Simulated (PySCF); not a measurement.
Atom-mapped SMILES (the numbers label the heavy atoms): `[CH3:1][CH2:2][N:3]([CH3:4])[c:5]1[cH:6][cH:7][c:8]([CH3:9])[cH:10][cH:11]1`. Hydrogens are named by the atom that carries them.

How the numbers were obtained: PBE0-D3(BJ)/def2-SVP geometry, HF/pcSseg-1 with gauge-including orbitals, in PySCF 2.14 (relativity neglected, in vacuum, single conformer, one averaged value for each set of equivalent atoms).

δ = σ(ref) − σ, references computed at the same level: TMS for ¹³C (σ = 190.85 ppm), ¹H (σ = 31.69 ppm); ¹⁵N (σ = 265.72 ppm) vs NH3.

```csv
atoms,nucleus,count,δ (ppm)
C4,¹³C,1,36.0
N3,¹⁵N,1,?
H(C2),¹H,2,?
H(C4),¹H,3,2.72
H(C9),¹H,3,2.33
H(C1),¹H,3,1.09
C6/C11,¹³C,2,114.7
C2,¹³C,1,?
H(C6)/H(C11),¹H,2,?
C7/C10,¹³C,2,?
H(C7)/H(C10),¹H,2,7.40
C1,¹³C,1,12.9
C5,¹³C,1,155.0
C8,¹³C,1,128.1
C9,¹³C,1,19.7
```

Complete the table.

Answers


- C7/C10: 140.6 ppm, aromatic CH
- C2: 42.7 ppm, sp3 CH2 bonded to N; the inductive effect lowers its shielding
- H(C6)/H(C11): 6.50 ppm, hydrogen on an aromatic CH; ortho or para to a lone-pair donor, hence upfield of benzene
- H(C2): 2.98 ppm, hydrogen on an sp3 CH2 bonded to N; its carbon carries N, hence the downfield position
- N3: 47.8 ppm, aniline-type nitrogen

Shifts are as computed. Against solution values, carbons near 30 ppm lie about -0 ppm off and those near 130 ppm about +7 ppm. Of 1211 compounds with measured shifts, 218 miss one by over three times the rms of a fit or turn the order of signals round; such compounds aren't used in these exercises. Experimental scales use liquid or dissolved standards, which lie at an offset from isolated NH3 (liquid NH3: subtract about 20 ppm).

The HF/pcSseg-1 NMR shielding run behind this (26 atoms in its input) took 50 s (wall time) on 2 threads of AMD EPYC, with a peak memory of 2 GiB. The host was shared with other jobs.
